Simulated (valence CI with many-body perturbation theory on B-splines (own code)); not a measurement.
# Rn78+: electric-dipole lines

Level of theory: valence CI with perturbative core correlation (CI+MBPT): six valence electrons over a frozen Dirac-Fock core [He], radial functions for each j: 9 s, 9 p, 8 d, 6 f, 3 g, 1 h, with the one-electron correlation potential Σ1, the two-electron term Σ2, the three-electron term Σ3, Breit, model QED; selected CI, second order for the rest, scaled by the run's own slope (own B-spline code, finite nucleus).

No measured spectrum was set against this ion. As an estimate, large intervals hold to a few tenths of a per cent, small ones and those within an open d or f shell to about a per cent. Among the levels kept, up to 1900 cm⁻¹ of a level comes from second order outside the variational space, and about a tenth of that is noise between levels of different J, which matters for small intervals.

Lines 51 to 100 of 228 in falling wavelength, among levels below 123550 × 10³ cm⁻¹, chosen from the strongest by gf and those to the six lowest levels. Wavelengths and rates use the calculated energies. Electric multipoles are in the length gauge with retardation, E1 and E2 with the static RPA response of the core. Weak lines are less certain than strong ones. Lines between different terms over intervals too small for the method are left out, as are lines whose strength nearly cancels. The highest levels of a list are the least certain.

Levels are named by their leading jj configuration (3d3/2^4 stands for four electrons in 3d with j = 3/2), which in mixed levels can hold well under half, so a name can repeat and another be missing. Letters in brackets count levels of one name in rising energy.

```
λ vac (Å)                               Upper                               Lower   A (s⁻¹)  S (a.u.)
    33.24      (2s^2 2p1/2^2 2p3/2 3d5/2) J=3      (2s^2 2p1/2^2 2p3/2 3p3/2) J=3  5.99e+10  7.61e-03
    32.38      (2s 2p1/2^2 2p3/2^2 3p1/2) J=3  (2s^2 2p1/2 2p3/2^2 3p1/2) J=2 [b]  1.42e+10  1.67e-03
    32.38  (2s 2p1/2^2 2p3/2^2 3p1/2) J=2 [a]  (2s^2 2p1/2 2p3/2^2 3p1/2) J=2 [b]  1.08e+10  9.03e-04
    31.88      (2s^2 2p1/2^2 2p3/2 3d5/2) J=1      (2s^2 2p1/2^2 2p3/2 3p3/2) J=1  1.73e+11  8.32e-03
    29.24         (2s 2p1/2^2 2p3/2^2 3s) J=3         (2s^2 2p1/2 2p3/2^2 3s) J=3  2.40e+10  2.08e-03
    28.29  (2s 2p1/2^2 2p3/2^2 3p1/2) J=1 [a]      (2s^2 2p1/2 2p3/2^2 3p1/2) J=0  2.45e+10  8.21e-04
    28.29      (2s 2p1/2^2 2p3/2^2 3p1/2) J=3      (2s^2 2p1/2 2p3/2^2 3p1/2) J=3  2.63e+10  2.05e-03
    28.29  (2s 2p1/2^2 2p3/2^2 3p1/2) J=2 [a]      (2s^2 2p1/2 2p3/2^2 3p1/2) J=3  6.55e+09  3.66e-04
    27.69         (2s 2p1/2^2 2p3/2^2 3s) J=3     (2s^2 2p1/2 2p3/2^2 3s) J=2 [a]  2.45e+10  1.80e-03
    27.52     (2s 2p1/2^2 2p3/2^2 3s) J=2 [a]     (2s^2 2p1/2 2p3/2^2 3s) J=2 [b]  2.08e+10  1.07e-03
    27.33      (2s 2p1/2^2 2p3/2^2 3p1/2) J=3  (2s^2 2p1/2 2p3/2^2 3p1/2) J=2 [a]  2.22e+10  1.57e-03
    27.33  (2s 2p1/2^2 2p3/2^2 3p1/2) J=2 [a]  (2s^2 2p1/2 2p3/2^2 3p1/2) J=2 [a]  2.93e+10  1.48e-03
    26.87  (2s 2p1/2^2 2p3/2^2 3p1/2) J=2 [a]  (2s^2 2p1/2 2p3/2^2 3p1/2) J=1 [a]  4.66e+10  2.23e-03
    26.34     (2s 2p1/2^2 2p3/2^2 3s) J=2 [a]     (2s^2 2p1/2 2p3/2^2 3s) J=1 [a]  3.43e+10  1.55e-03
    25.53     (2s 2p1/2^2 2p3/2^2 3s) J=2 [a]     (2s^2 2p1/2 2p3/2^2 3s) J=2 [a]  1.71e+09  7.03e-05
    25.45     (2s 2p1/2^2 2p3/2^2 3s) J=1 [a]     (2s^2 2p1/2 2p3/2^2 3s) J=1 [b]  5.33e+10  1.30e-03
    25.27     (2s 2p1/2^2 2p3/2^2 3s) J=1 [a]         (2s^2 2p1/2 2p3/2^2 3s) J=0  1.30e+10  3.10e-04
    24.77            (2s 2p1/2^2 2p3/2^3) J=2            (2s^2 2p1/2 2p3/2^3) J=2  5.72e+10  2.14e-03
    24.73  (2s 2p1/2^2 2p3/2^2 3p1/2) J=1 [a]  (2s^2 2p1/2 2p3/2^2 3p1/2) J=1 [b]  6.15e+10  1.38e-03
    24.66      (2s 2p1/2^2 2p3/2^2 3p1/2) J=0  (2s^2 2p1/2 2p3/2^2 3p1/2) J=1 [b]  1.49e+11  1.11e-03
    24.08  (2s 2p1/2^2 2p3/2^2 3p1/2) J=1 [b]  (2s^2 2p1/2 2p3/2^2 3p1/2) J=2 [b]  4.67e+10  9.65e-04
    24.01  (2s 2p1/2^2 2p3/2^2 3p1/2) J=2 [b]  (2s^2 2p1/2 2p3/2^2 3p1/2) J=2 [b]  1.74e+10  5.95e-04
    23.90            (2s 2p1/2^2 2p3/2^3) J=2            (2s^2 2p1/2 2p3/2^3) J=1  6.55e+10  2.21e-03
    23.85              (2s 2p1/2 2p3/2^4) J=1                  (2s^2 2p3/2^4) J=0  7.53e+10  1.51e-03
    23.22         (2s 2p1/2^2 2p3/2^2 3s) J=0     (2s^2 2p1/2 2p3/2^2 3s) J=1 [b]  9.41e+10  5.81e-04
    22.18     (2s 2p1/2^2 2p3/2^2 3s) J=1 [b]     (2s^2 2p1/2 2p3/2^2 3s) J=2 [b]  6.96e+10  1.12e-03
    21.69  (2s 2p1/2^2 2p3/2^2 3p1/2) J=2 [b]      (2s^2 2p1/2 2p3/2^2 3p1/2) J=3  1.26e+11  3.18e-03
    21.40     (2s 2p1/2^2 2p3/2^2 3s) J=1 [b]     (2s^2 2p1/2 2p3/2^2 3s) J=1 [a]  2.25e+10  3.26e-04
    21.40     (2s 2p1/2^2 2p3/2^2 3s) J=2 [b]         (2s^2 2p1/2 2p3/2^2 3s) J=3  9.63e+10  2.33e-03
    21.17  (2s 2p1/2^2 2p3/2^2 3p1/2) J=1 [b]  (2s^2 2p1/2 2p3/2^2 3p1/2) J=2 [a]  5.52e+10  7.75e-04
    21.12  (2s 2p1/2^2 2p3/2^2 3p1/2) J=2 [b]  (2s^2 2p1/2 2p3/2^2 3p1/2) J=2 [a]  1.77e+10  4.12e-04
    20.89  (2s 2p1/2^2 2p3/2^2 3p1/2) J=1 [b]  (2s^2 2p1/2 2p3/2^2 3p1/2) J=1 [a]  2.62e+10  3.53e-04
    20.87     (2s 2p1/2^2 2p3/2^2 3s) J=1 [b]     (2s^2 2p1/2 2p3/2^2 3s) J=2 [a]  5.43e+09  7.30e-05
    20.55     (2s 2p1/2^2 2p3/2^2 3s) J=2 [b]     (2s^2 2p1/2 2p3/2^2 3s) J=2 [a]  2.19e+10  4.70e-04
    20.47            (2s 2p1/2^2 2p3/2^3) J=1            (2s^2 2p1/2 2p3/2^3) J=2  1.66e+11  2.11e-03
    20.33               (2p1/2^2 2p3/2^4) J=0              (2s 2p1/2 2p3/2^4) J=1  5.18e+11  2.15e-03
    19.88            (2s 2p1/2^2 2p3/2^3) J=1            (2s^2 2p1/2 2p3/2^3) J=1  4.10e+10  4.77e-04
    12.91      (2s^2 2p1/2^2 2p3/2 3d3/2) J=2      (2s^2 2p1/2^2 2p3/2 3p1/2) J=2  2.26e+12  1.20e-02
    12.90      (2s^2 2p1/2^2 2p3/2 3d3/2) J=2      (2s^2 2p1/2^2 2p3/2 3p1/2) J=1  2.32e+12  1.23e-02
    12.88      (2s^2 2p1/2^2 2p3/2 3p3/2) J=1         (2s^2 2p1/2^2 2p3/2 3s) J=1  5.46e+12  1.73e-02
    12.78      (2s^2 2p1/2^2 2p3/2 3d3/2) J=3      (2s^2 2p1/2^2 2p3/2 3p1/2) J=2  4.70e+12  3.39e-02
    12.75      (2s^2 2p1/2^2 2p3/2 3p3/2) J=3         (2s^2 2p1/2^2 2p3/2 3s) J=2  6.88e+12  4.93e-02
    12.74      (2s^2 2p1/2^2 2p3/2 3p3/2) J=1         (2s^2 2p1/2^2 2p3/2 3s) J=2  1.18e+12  3.62e-03
    12.72      (2s^2 2p1/2^2 2p3/2 3d3/2) J=1      (2s^2 2p1/2^2 2p3/2 3p1/2) J=2  8.40e+11  2.56e-03
    12.71      (2s^2 2p1/2^2 2p3/2 3d3/2) J=1      (2s^2 2p1/2^2 2p3/2 3p1/2) J=1  3.96e+12  1.20e-02
    12.62      (2s^2 2p1/2^2 2p3/2 3d3/2) J=0      (2s^2 2p1/2^2 2p3/2 3p1/2) J=1  4.91e+12  4.87e-03
    12.42      (2s^2 2p1/2^2 2p3/2 3p3/2) J=2         (2s^2 2p1/2^2 2p3/2 3s) J=1  3.84e+12  1.82e-02
    12.29      (2s^2 2p1/2^2 2p3/2 3p3/2) J=2         (2s^2 2p1/2^2 2p3/2 3s) J=2  3.81e+12  1.74e-02
    12.03      (2s^2 2p1/2^2 2p3/2 3p3/2) J=0         (2s^2 2p1/2^2 2p3/2 3s) J=1  8.42e+12  7.23e-03
    10.60      (2s^2 2p1/2^2 2p3/2 3d5/2) J=2      (2s^2 2p1/2^2 2p3/2 3p1/2) J=2  8.10e+09  2.38e-05
```

Time and hardware: the run behind this needed 6.6 min of wall time on one thread of Intel Xeon at 2.3 GHz. The host was shared, so the time is rough.
